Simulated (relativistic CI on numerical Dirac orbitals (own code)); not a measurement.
## Radial parameters of Fl LXVIII

Computed by Dirac-Coulomb-Breit CI, separate exchange-only KLI orbitals for each configuration, model QED (radiative potential, 1s self-energy scaled to tabulated hydrogen-like ionisation energies up to Z = 110 and extrapolated), unscaled Slater integrals (own radial code, finite nucleus).

Slater integrals F^k, G^k are unscaled and averaged over j, outside the closed core [Ar] 3d10; ζ comes from projecting the Hamiltonian with its Breit term on Σ l·s of the shell.

- 4s2.4p6.4d10.4f: ζ(4f) = 118030 cm⁻¹; <r>(4f) = 0.2154, <r^2>(4f) = 0.05236 (bohr units).
- 4s2.4p6.4d9.4f2: ζ(4d) = 520590, F^2(4f,4f) = 498530, F^4(4f,4f) = 328430, F^6(4f,4f) = 241370, F^2(4d,4f) = 426230, F^4(4d,4f) = 275570, G^1(4d,4f) = 409140, G^3(4d,4f) = 289850, G^5(4d,4f) = 215330, ζ(4f) = 117440 cm⁻¹; <r>(4d) = 0.2355, <r^2>(4d) = 0.06365, <r>(4f) = 0.2156, <r^2>(4f) = 0.05247 (bohr units).
- 4s2.4p5.4d10.4f2: ζ(4p) = 5.1635e+06, F^2(4f,4f) = 498570, F^4(4f,4f) = 328450, F^6(4f,4f) = 241380, F^2(4p,4f) = 437430, G^2(4p,4f) = 336380, G^4(4p,4f) = 249190, ζ(4f) = 117190 cm⁻¹; <r>(4p) = 0.2303, <r^2>(4p) = 0.0607, <r>(4f) = 0.2156, <r^2>(4f) = 0.05246 (bohr units).

Averages of the first 10 configurations, taken without configuration mixing, which lowers the lowest level and can move excited configurations by several eV; other configurations of the list can lie among them:

```json
{"Configuration": "4s2.4p6.4d10.4f", "Parity": "odd", "States": "14", "Average energy above the lowest level (eV)": "30.2"}
{"Configuration": "4s2.4p6.4d9.4f2", "Parity": "even", "States": "910", "Average energy above the lowest level (eV)": "536.5"}
{"Configuration": "4s2.4p5.4d10.4f2", "Parity": "odd", "States": "546", "Average energy above the lowest level (eV)": "1328.2"}
{"Configuration": "4s2.4p6.4d10.5s", "Parity": "even", "States": "2", "Average energy above the lowest level (eV)": "847.8"}
{"Configuration": "4s2.4p4.4d10.4f3", "Parity": "odd", "States": "5460", "Average energy above the lowest level (eV)": "2628.3"}
{"Configuration": "4s2.4p6.4d10.5p", "Parity": "odd", "States": "6", "Average energy above the lowest level (eV)": "1234.6"}
{"Configuration": "4s.4p6.4d10.4f2", "Parity": "even", "States": "182", "Average energy above the lowest level (eV)": "2215.9"}
{"Configuration": "4s2.4p6.4d9.4f.5s", "Parity": "odd", "States": "280", "Average energy above the lowest level (eV)": "1348.2"}
{"Configuration": "4s2.4p6.4d8.4f2.5s", "Parity": "even", "States": "8190", "Average energy above the lowest level (eV)": "1853.6"}
{"Configuration": "4s2.4p6.4d10.5d", "Parity": "even", "States": "10", "Average energy above the lowest level (eV)": "1584.5"}
```

Cost: the run behind this took 2 s of wall time on one thread (processor not recorded).
